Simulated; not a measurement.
Values are calculated unless marked as measured or tabulated.
Effect of the nuclear size on the dubnium ion Db3+, [Rn] 5f14 6d2. Code: a radial shooting solver on a logarithmic mesh with Libxc functionals. Model: Dirac Kohn-Sham, relativistic LDA (MacDonald-Vosko exchange, VWN5 correlation), spin-unpolarised, spherical densities, finite nucleus; open shells fill j = l - 1/2 first; Fermi nuclear charge, rms radius 5.96 fm. The rms radius is varied about that value; shifts are against it.

rms radius (fm)  total energy shift (eV)  density at nucleus (e/bohr^3)  1s1/2 shift (meV)  2s1/2 shift (meV)  6s1/2 shift (meV)  6p1/2 shift (meV)  7s1/2 (empty) shift (meV)  6d3/2 shift (meV)  7p1/2 (empty) shift (meV)
4.9586                              -407                      2.122e+07            -149000             -29100               -121              -12.2                      -19.5               1.47                      -2.25
5.7155                              -101                        1.9e+07             -36900              -7210              -29.9              -3.05                      -4.82              0.365                     -0.560
5.9599                                 0                      1.838e+07              0.000              0.000              0.000              0.000                      0.000              0.000                      0.000
6.4129                               189                      1.736e+07              69400              13500               56.1               5.74                       9.05             -0.685                       1.05
6.8598                               379                      1.647e+07             139000              27100                112               11.5                       18.1              -1.37                       2.11

Slopes of the eigenvalues against <r^2> in GHz/fm^2, as finite differences over the two radii next to the reference (eigenvalue slopes, not the field-shift constants of lines): 1s1/2 3040000, 2s1/2 593000, 6s1/2 2460, 6p1/2 251, 7s1/2 (empty) 397, 6d3/2 -30.0, 7p1/2 (empty) 46.1.

Time and hardware: 5 timed runs behind this took 0.29 s of wall time each, on one thread (processor not recorded).
